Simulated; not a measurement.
The numbers below are computed, except where a source is named.
Isoelectronic series with 41 electrons, all held in the configuration [Kr] 4d4 5s1, which need not be the ground one along the series. Level of theory: scalar-relativistic Kohn-Sham, SCAN, spin-polarised, spherical densities, finite nucleus; open shells are filled with parallel spins first (spin-orbit coupling, left out, can overturn this in heavy ions); meta-GGA in the generalised Kohn-Sham scheme; Fermi nuclear charge, rms radius of each element as measured or else 0.836 A^(1/3) + 0.57 fm (a radial shooting solver on a logarithmic mesh with Libxc functionals). Total energies (hartree) and mean radii <r> (bohr):

ion    E (hartree)   4d up   5s up  4p down
Nb     -3820.58046   2.179   3.543    1.293
Pd5+   -5039.70399   1.179   2.057   0.9894
Pm20+   -9855.0114  0.5987   1.032   0.5799
Dy25+  -11865.2368  0.5192  0.8901   0.5100
Lu30+  -14090.9906  0.4588  0.7822   0.4549
Os35+  -16542.3489  0.4112  0.6967   0.4102
Tl40+  -19231.1900  0.3725  0.6269   0.3732
Pa50+  -25381.1651  0.3135  0.5190   0.3153
Cm55+  -28880.4673  0.2904  0.4762   0.2922
Md60+  -32695.8177  0.2704  0.4385   0.2719
Sg65+  -36859.4437  0.2529  0.4051   0.2539
Rg70+  -41411.9787  0.2374  0.3750   0.2379

4d up drops below 5s up between Nb and Pd5+.

Timing: 12 timed runs behind this took 0.14 to 0.91 s of wall time each (median 0.17 s), on one thread (processor not recorded).
